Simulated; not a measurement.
Wavefunction ladder for C₈H₆O (`c1ccc2occc2c1`)

```xyz
15

C    -0.978    1.714   -0.485
C    -1.864    0.930    0.260
C    -1.494   -0.313    0.745
C    -0.210   -0.728    0.451
O     0.354   -1.905    0.826
C     1.618   -1.895    0.325
C     1.893   -0.764   -0.355
C     0.700    0.031   -0.291
C     0.304    1.280   -0.768
H    -1.306    2.682   -0.846
H    -2.862    1.302    0.463
H    -2.169   -0.932    1.323
H     2.206   -2.773    0.540
H     2.825   -0.525   -0.842
H     0.983    1.896   -1.346
```

The species carries charge 0 and has multiplicity 1. Geometry: relaxed with PBE0-D4/def2-TZVP. Frozen core, restricted reference, the Gaussian-basis code of the program. CBS rows extrapolate triple and quadruple zeta; past MP2 they add the triple-zeta difference.

| basis | HF (Eh) | MP2 corr. |
| --- | --- | --- |
| def2-SVP | -381.00314 | -1.20872 |
| def2-TZVPP | -381.42797 | -1.47667 |
| def2-QZVPP | -381.44381 | -1.57402 |

(1) Estimate the CCSD correlation energy and the (T) correction in each basis where they were run (hartree).

Answers

(1) 
```json
{"basis": "def2-SVP", "CCSD corr.": "-1.24901", "(T)": "-0.05500"}
{"basis": "def2-TZVPP", "CCSD corr.": "-1.49386", "(T)": "-0.08061"}
{"basis": "CBS(def2)", "CCSD corr.": "-1.66331", "(T)": "as TZ"}
```

Wall times of runs on this molecule (15 atoms): PBE0-D4/def2-SVP single point, 3.4 s on 2 threads; PBE0-D4/def2-TZVP vibrational analysis, 3.5 min on one NVIDIA H100 GPU, with 2 threads. The processor was AMD EPYC 7R13. The hosts and some GPUs were shared, and the program was a development build.
